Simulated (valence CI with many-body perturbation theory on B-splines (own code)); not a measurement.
Results of a calculation; reference values are marked as such.
# Energy levels of Ts⁴⁴⁺

Level of theory: valence CI with perturbative core correlation (CI+MBPT): five valence electrons over a frozen Dirac-Fock core [Xe] 4f14, radial functions for each j: 7 s, 7 p, 8 d, 6 f, 4 g, 1 h, with the one-electron correlation potential Σ1, the two-electron term Σ2, the three-electron term Σ3, Breit, model QED; selected CI, second order for the rest (own B-spline code, finite nucleus).

No measured spectrum was set against this ion. As an estimate, large intervals hold to a few tenths of a per cent, small ones and those within an open d or f shell to about a per cent. The list stops below the first excitations out of the core. Only levels of the ground parity were solved; by the run's estimate the other parity begins above the list, which can be wrong where configurations are misplaced. The start configuration was taken from a lighter ion of the sequence.

Levels 1 to 27 of 27, with energies above the lowest level, (5d3/2^4 5d5/2) J=5/2. "Leading %" is the weight of the configuration and term that name the level; weights of strongly mixed levels are sums over their largest components and can fall short. In the jj column 3d3/2^4 stands for four electrons in 3d with j = 3/2.

| No. | Configuration | Term | J | E (cm⁻¹) | Leading % | Leading jj | g |
| --- | --- | --- | --- | --- | --- | --- | --- |
| 1 | 5d⁵ | ²D | 5/2 | 0 | 28 | 5d3/2^4 5d5/2 (99 %) | 1.230 |
| 2 | 5d⁵ | ⁶S | 5/2 | 379110 | 29 | 5d3/2^3 5d5/2^2 (99 %) | 1.324 |
| 3 | 5d⁵ | ⁴G | 7/2 | 410950 | 29 | 5d3/2^3 5d5/2^2 (100 %) | 1.176 |
| 4 | 5d⁵ | ⁴D | 3/2 | 415700 | 37 | 5d3/2^3 5d5/2^2 (99 %) | 1.116 |
| 5 | 5d⁵ | ²H | 11/2 | 419230 | 47 | 5d3/2^3 5d5/2^2 (100 %) | 1.094 |
| 6 | 5d⁵ | ²G | 9/2 | 432190 | 37 | 5d3/2^3 5d5/2^2 (99 %) | 1.132 |
| 7 | 5d⁵ | ²D | 5/2 | 442350 | 41 | 5d3/2^3 5d5/2^2 (99 %) | 1.122 |
| 8 | 5d⁵ | ²F | 7/2 | 453470 | 40 | 5d3/2^3 5d5/2^2 (99 %) | 1.056 |
| 9 | 5d⁵ | ²S | 1/2 | 455050 | 37 | 5d3/2^3 5d5/2^2 (98 %) | 1.699 |
| 10 | 5d⁵ | ²D | 3/2 | 505710 | 67 | 5d3/2^3 5d5/2^2 (98 %) | 0.814 |
| 11 | 5d⁵ | ⁶S | 5/2 | 786150 | 40 | 5d3/2^2 5d5/2^3 (98 %) | 1.352 |
| 12 | 5d⁵ | ⁴D | 7/2 | 812610 | 52 | 5d3/2^2 5d5/2^3 (100 %) | 1.213 |
| 13 | 5d⁵ | ⁴G | 11/2 | 817900 | 51 | 5d3/2^2 5d5/2^3 (100 %) | 1.099 |
| 14 | 5d⁵ | ⁴G | 9/2 | 821310 | 66 | 5d3/2^2 5d5/2^3 (99 %) | 1.147 |
| 15 | 5d⁵ | ⁴D | 1/2 | 831150 | 79 | 5d3/2^2 5d5/2^3 (99 %) | 0.411 |
| 16 | 5d⁵ | ²I | 13/2 | 835790 | 100 | 5d3/2^2 5d5/2^3 (100 %) | 1.072 |
| 17 | 5d⁵ | ⁴P | 3/2 | 838000 | 54 | 5d3/2^2 5d5/2^3 (99 %) | 1.160 |
| 18 | 5d⁵ | ²F | 5/2 | 839840 | 42 | 5d3/2^2 5d5/2^3 (99 %) | 1.020 |
| 19 | 5d⁵ | ²H | 9/2 | 858210 | 52 | 5d3/2^2 5d5/2^3 (100 %) | 1.108 |
| 20 | 5d⁵ | ²G | 7/2 | 863270 | 61 | 5d3/2^2 5d5/2^3 (100 %) | 0.988 |
| 21 | 5d⁵ | ⁴F | 5/2 | 866340 | 66 | 5d3/2^2 5d5/2^3 (99 %) | 1.057 |
| 22 | 5d⁵ | ²D | 3/2 | 866460 | 81 | 5d3/2^2 5d5/2^3 (98 %) | 0.872 |
| 23 | 5d⁵ | ⁴P | 1/2 | 883960 | 51 | 5d3/2^2 5d5/2^3 (97 %) | 1.738 |
| 24 | 5d⁵ | ²G | 7/2 | 887600 | 49 | 5d3/2^2 5d5/2^3 (99 %) | 1.031 |
| 25 | 5d⁵ | ²G | 9/2 | 911080 | 81 | 5d3/2^2 5d5/2^3 (99 %) | 1.105 |
| 26 | 5d⁵ | ²P | 3/2 | 947100 | 74 | 5d3/2^2 5d5/2^3 (99 %) | 1.182 |
| 27 | 5d⁵ | ²D | 5/2 | 961920 | 83 | 5d3/2^2 5d5/2^3 (98 %) | 1.180 |

The ionisation energy to 5d⁴ ³P0 of the next ion comes out as 1714.1 eV. All 27 levels together are meant to be complete up to 1171700 cm⁻¹.

Timing: the calculation behind this took 4.5 min on one thread of Arm Neoverse V2. The host was shared with other jobs, which can slow a run.
